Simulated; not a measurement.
Neutral thorium, 90 electrons, occupied as [Rn] 6d2 7s2. Method: Dirac Kohn-Sham, LDA (Slater exchange, Perdew-Wang correlation), spin-unpolarised, spherical densities, point nucleus; open shells fill j = l - 1/2 first; computed with a radial shooting solver on a logarithmic mesh with Libxc functionals.

Normalised radial functions P(r) = r R(r) (large component), r in bohr:

```
   r/bohr * 6p1/2 (the largest magnitude, 0.9, reaches the edge; | marks zero)
 0.002013                             |*
 0.002772                             |*
 0.003817                             |*
 0.005257                             | *
 0.007182                             | *
  0.00989                             |  *
  0.01362                             |   *
  0.01876                             |    *
  0.02583                             |    *
  0.03557                             |   *
  0.04899                             |*
  0.06746                          *  |
   0.0929                      *      |
   0.1279                        *    |
   0.1762                             |  *
   0.2426                             |         *
   0.3341                             |    *
   0.4601                    *        |
   0.6337               *             |
   0.8727                             |*
    1.192                             |                    *
    1.642                             |                          *
    2.261                             |                 *
    3.114                             |      *
    4.288                             |*
    5.905                             *
    8.132                             *
     11.2                             *
```

6p1/2: eigenvalue -29.130 eV, 4 radial nodes at r = 0.0543, 0.160, 0.375, 0.858 bohr, <r> = 1.72 bohr, 90 % of the charge inside 2.47 bohr.

Run time: the calculation behind this took 0.26 s (wall time) on one thread of Arm Neoverse N1. The host was shared with other jobs.
